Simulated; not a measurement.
As II, configuration [Ar] 3d9 4s2 4p2 4f1 (not the ground configuration).

Calculated with a radial shooting solver on a logarithmic mesh with Libxc functionals: non-relativistic Kohn-Sham, B86b exchange with PBE correlation, spin-unpolarised, spherical densities, point nucleus.

Energy parts (hartree):
| part | energy |
|---|---|
| total | -2233.34977 |
| kinetic | 2232.00562 |
| electron-nucleus | -5309.94932 |
| Hartree | 926.47986 |
| exchange-correlation | -81.88592 |

Orbitals (lengths in bohr, moments of r in powers of bohr):
[
 {"orbital": "1s", "occ.": "2", "eigenvalue (hartree)": "-425.3353", "<1/r>": "32.50", "<r^4>": "0.00002110"},
 {"orbital": "2s", "occ.": "2", "eigenvalue (hartree)": "-54.41087", "<1/r>": "7.163", "<r^4>": "0.004358"},
 {"orbital": "2p", "occ.": "6", "eigenvalue (hartree)": "-48.78274", "<1/r>": "7.136", "<r^4>": "0.003055"},
 {"orbital": "3s", "occ.": "2", "eigenvalue (hartree)": "-7.86890", "<1/r>": "2.349", "<r^4>": "0.2801"},
 {"orbital": "3p", "occ.": "6", "eigenvalue (hartree)": "-5.96342", "<1/r>": "2.235", "<r^4>": "0.3316"},
 {"orbital": "3d", "occ.": "9", "eigenvalue (hartree)": "-2.61873", "<1/r>": "1.970", "<r^4>": "0.5944"},
 {"orbital": "4s", "occ.": "2", "eigenvalue (hartree)": "-1.19558", "<1/r>": "0.7508", "<r^4>": "18.90"},
 {"orbital": "4p", "occ.": "2", "eigenvalue (hartree)": "-0.79160", "<1/r>": "0.6411", "<r^4>": "36.00"},
 {"orbital": "4f", "occ.": "1", "eigenvalue (hartree)": "-0.09185", "<1/r>": "0.1337", "<r^4>": "9535"}
]

The highest occupied level is 4f at -2.499 eV. The electron density at the nucleus is 2.474e+04 e/bohr^3.

The run behind this took 0.1 s on one thread (processor not recorded).
